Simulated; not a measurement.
A nudged elastic band was laid between two geometries of FH + H4Sn (7 atoms, charge 0, multiplicity 1).

All numbers below come from an electronic-structure code, RKS PBE-D4/def2-SVP.

```
movable images  : 5
climbing image  : yes
spring          : 5.0 eV/Å²
optimiser       : quadratic models (default)
start path      : through a guess of the saddle point
force threshold : 0.05 eV/Å
iteration limit : 60
end points      : relaxed
```

First end point:

```xyz
7
Properties=species:S:1:pos:R:3
Sn 0.187 0.000 -0.119
H 0.074 0.000 1.622
H 1.874 0.000 -0.491
H -0.555 1.424 -0.730
H -0.555 -1.424 -0.730
F -2.510 0.000 1.488
H -1.657 0.000 1.888
```

Last end point:

```xyz
7
Properties=species:S:1:pos:R:3
Sn -0.278 0.000 -0.771
H -0.479 0.000 3.498
H 1.261 0.000 0.007
H -0.605 1.443 -1.656
H -0.605 -1.443 -1.656
F -1.600 0.000 0.694
H -0.836 0.000 2.814
```

Problem. What changes between the two ends?

Solution. Bonds broken: Sn1–H2, F6–H7. Bonds formed: Sn1–F6, H2–H7. FH + H4Sn becomes FH3Sn + H2.

Problem. Give the energies along the band, and the barrier.

Solution. It converged. The highest image is number 2 of 0 to 6, 0.94 eV above the first end and 1.21 eV above the last; the last end lies 0.27 eV below the first. A vibrational analysis at the climbing image gives 2 clearly imaginary modes (936i, 153i cm⁻¹): a point of higher order, so a lower path passes nearby. The orbitals stay closed-shell, which can raise the energy where a bond breaks towards radicals; this wasn't checked here.

| image | path coordinate (Å) | energy (eV) | Sn1–H2 (Å) | F6–H7 (Å) | Sn1–F6 (Å) |
| --- | --- | --- | --- | --- | --- |
| 0 | 0.00 | 0.00 | 1.74 | 0.94 | 3.14 |
| 1 | 0.63 | 0.24 | 1.81 | 0.97 | 2.63 |
| 2 | 1.27 | 0.94 | 2.10 | 1.24 | 2.22 |
| 3 | 1.94 | 0.24 | 2.58 | 1.71 | 2.02 |
| 4 | 2.62 | -0.15 | 3.15 | 1.98 | 1.98 |
| 5 | 3.30 | -0.26 | 3.78 | 2.20 | 1.97 |
| 6 | 3.97 | -0.27 | 4.27 | 2.25 | 1.97 |

Problem. What is the geometry of the highest image?

Solution. 
```xyz
7
Properties=species:S:1:pos:R:3
Sn -0.207 0.000 -0.155
H -0.029 0.000 1.941
H 1.526 0.000 -0.023
H -0.707 1.473 -0.888
H -0.707 -1.473 -0.888
F -2.019 0.000 1.121
H -0.998 0.000 1.821
```

Time of the run: 51 s on 1 thread of Arm Neoverse V2 (shared host), peak memory 0.11 GiB.
